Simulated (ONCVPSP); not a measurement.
## How hard is this Pm (Z = 61) ONCV potential?

promethium (Pm), optimised norm-conserving Vanderbilt (ONCV), made with ONCVPSP 4.0.1 (LDA (Perdew-Zunger), scalar-relativistic). Core [Kr] 4d10, reference 4f5 5s2 5p6 6s2. Waves: 5s+6s: rc 2.50 bohr, ncon 5, nbas 8, qcut 5 1/bohr, 2 projectors; 5p: rc 2.45 bohr, ncon 4, nbas 7, qcut 5.2 1/bohr, 1 projector; d scattering state at 0.4 Ha: rc 2.55 bohr, ncon 4, nbas 7, qcut 3.4 1/bohr, 2 projectors, debl 3.2 Ha; 4f: rc 1.40 bohr, ncon 4, nbas 9, qcut 10.9 1/bohr, 3 projectors, debl 2 Ha. Local part: polynomial inside 0.85 bohr (lpopt 3, dvloc0 -1 Ha). Core correction: Teter function, fcfact 1.75, rcfact 1.7.

In the d channel the program set the typed energies aside and used 0.050, 3.250 Ha.

Question: For each optimised wave give the share of its norm inside rc, the residual kinetic energy above qcut (Ha) and the cutoffs (Ha) for errors of 10, 1, 0.1 and 0.01 mHa per electron.

Answer:

```tsv
wave	norm inside rc	residual KE	10 mHa	1 mHa	0.1 mHa	0.01 mHa
5s	0.970	3.4e-05	6.9	9.5	11.5	23.3
6s	0.081	2.0e-05	3.6	8.5	10.9	15.2
5p	0.891	1.4e-06	4.5	5.7	7.9	11.5
d projector 1	0.069	4.4e-04	3.1	5.1	10.5	23.4
d projector 2	0.181	1.2e-01	7.3	14.6	28.4	33.7
4f	0.786	3.1e-04	48.9	55.4	129.0	not reached
f projector 2	0.067	3.9e-04	47.9	56.2	84.5	205.4
f projector 3	0.152	2.9e-03	54.8	64.6	118.4	219.5
```

The occupied waves need 55 Ha and 129 Ha for 1 and 0.1 mHa. Note: ghosts flagged at negative energy: s at -217.6 eV, p at -84.6 eV; GHOST(+) flagged for d at 274.3 eV. A true bound ghost makes a file unfit for plane-wave use. Tests left out (the all-electron energies of this program are off by 10 to 40 meV for near-neutral 4f atoms).

The ONCVPSP run behind this took 7.2 s of wall time on one thread (processor not recorded).
